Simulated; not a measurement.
A set of 12 reactions (group exchange), with CCSD(T)/CBS values in kJ/mol:

```
                                                                              reaction      ΔE
 `[SiH3][SiH2][GeH2][SiH2][GeH3]` + GeH₄ → `[GeH3][SiH2][GeH2][GeH3]` + `[SiH3][SiH3]`    -6.3
                         `[SiH3]C1CO1` + `OB(F)[SiH3]` → `OB(F)[SiH2][SiH3]` + `C1CO1`   -19.3
            `B[NH][Al]([F])[SH]` + `CC[SiH2]S` → `BC(C)[SiH2]S` + `[NH2][Al]([F])[SH]`   108.6
                                 `Cl[SiH]1C[SiH2]1` + CH₃OH → `OC[SiH]1C[SiH2]1` + HCl   131.9
                                         `NB(O)CF` + `IC1C=C1` → `NB(O)C1C=C1` + `FCI`    22.3
                                     `[SiH3]I` + `N/C=C/C=O` → `N/C=C\[SiH2]I` + `C=O`     5.7
                       `C[SiH2][AlH][O][SiH3]` + CH₄ → `[CH3][AlH][SiH2]C` + `O[SiH3]`   174.5
              `O=[CH][GeH2][AlH2]` + `C=C(O)S` → `O/C(S)=[CH]/[AlH2]` + `O=[CH][GeH3]`     7.0
`[AlH2][SiH]([SiH3])[SiH3]` + `CNC(C)=S` → `CC(=S)[NH][AlH2]` + `C[SiH]([SiH3])[SiH3]`  -134.2
    `C[O][Ge]([CH3])([OH])[Cl]` + `COC(N)N` → `C[O][Ge]([CH3])([NH2])[Cl]` + `COC(N)O`    25.0
                                           `CCN(C)BCl` + `CC=N` → `CC(=N)BCl` + `CCNC`   146.6
                                    `B[SiH](C)N=C` + `O=CO` → `BC(=O)O` + `C=N[SiH2]C`   -29.2
```

Isolated molecules relaxed with PBE0-D4/def2-TZVP; ΔE leaves out vibrations. CCSD(T)/CBS adds triple-zeta CCSD(T) − MP2 to the extrapolated MP2 energy (def2 sets, frozen cores). This one scheme is used for every species. Double bonds are as drawn, so ΔE can hold a change between cis and trans. Functionals use def2-TZVPP. B3LYP here is the variant with VWN-RPA as its local correlation; programs differ in this. Elements past krypton have def2 core potentials. For Ge, I outer-core shells are correlated without core-valence functions, which leaves a few kJ/mol of doubt a bond. Scalar relativity is left out up to krypton. One conformer a species, not always the lowest. Close contacts that the SMILES don't draw, and that count in the energies: H···Al 2.02 Å in `B[NH][Al]([F])[SH]`; H···Si 1.64 Å in `OC[SiH]1C[SiH2]1`.

Give the mean, mean absolute and largest difference (level minus CCSD(T)/CBS, kJ/mol) for: PBE-D4, r2SCAN-D4, PBE0-D4, ωB97M-V, PBE, r2SCAN, PBE0, B3LYP, MP2/def2-TZVPP, SCS-MP2/def2-TZVPP, CCSD/def2-TZVPP, HF/def2-QZVPP, MP2/def2-QZVPP, MP2/CBS(def2). (Estimate.)

Computed: 
```json
{"level": "PBE-D4", "mean": "0.3", "mean absolute": "7.4", "largest": "20.2"}
{"level": "r2SCAN-D4", "mean": "1.8", "mean absolute": "4.1", "largest": "18.8"}
{"level": "PBE0-D4", "mean": "1.3", "mean absolute": "5.6", "largest": "17.5"}
{"level": "ωB97M-V", "mean": "-1.6", "mean absolute": "3.1", "largest": "-11.2"}
{"level": "PBE", "mean": "0.7", "mean absolute": "8.2", "largest": "22.4"}
{"level": "r2SCAN", "mean": "1.8", "mean absolute": "4.5", "largest": "20.6"}
{"level": "PBE0", "mean": "1.6", "mean absolute": "6.4", "largest": "19.0"}
{"level": "B3LYP", "mean": "1.5", "mean absolute": "5.0", "largest": "22.0"}
{"level": "MP2/def2-TZVPP", "mean": "-0.2", "mean absolute": "3.4", "largest": "-10.0"}
{"level": "SCS-MP2/def2-TZVPP", "mean": "0.5", "mean absolute": "3.7", "largest": "-8.2"}
{"level": "CCSD/def2-TZVPP", "mean": "0.0", "mean absolute": "1.3", "largest": "-3.2"}
{"level": "HF/def2-QZVPP", "mean": "4.1", "mean absolute": "9.7", "largest": "39.1"}
{"level": "MP2/def2-QZVPP", "mean": "0.1", "mean absolute": "3.8", "largest": "-8.9"}
{"level": "MP2/CBS(def2)", "mean": "0.2", "mean absolute": "4.0", "largest": "9.3"}
```

The largest T1 diagnostic in the set is 0.019, for `BC(=O)O` (customary mark 0.02).

CCSD(T)/CBS is a level of theory with its own doubt, and the functionals carry their triple-zeta basis error, so these figures describe this set and don't rank the functionals.

Wall times of runs on species here (2 to 17 atoms): PBE-D4/def2-TZVPP single point (48 runs), 0.25 to 20 s each on 2 to 4 threads, plus one NVIDIA H100 GPU for 5 of the runs; r2SCAN-D4/def2-TZVPP single point (48 runs), 0.6 to 16 s each on 2 to 4 threads, plus one NVIDIA H100 GPU for 5 of the runs; wB97M-V/def2-TZVPP single point (48 runs), 0.8 to 24 s each on 2 to 4 threads, plus one NVIDIA H100 GPU for 5 of the runs; CCSD(T)/def2-QZVPP single point (6 runs), 0.95 s to 8 min each on 2 threads; PBE0-D4/def2-TZVP relaxation (48 runs), 0.65 s to 2.2 min each on 2 to 4 threads, plus one NVIDIA H100 GPU for 5 of the runs; PBE0-D4/def2-TZVP vibrational analysis (32 runs), 1.5 s to 5.2 min each on 2 to 4 threads, plus one NVIDIA H100 GPU for one of the runs. They ran on various AMD EPYC, Arm Neoverse and Intel Xeon processors (where recorded). Some hosts and some GPUs were shared, so the times are rough. The program was a development build.
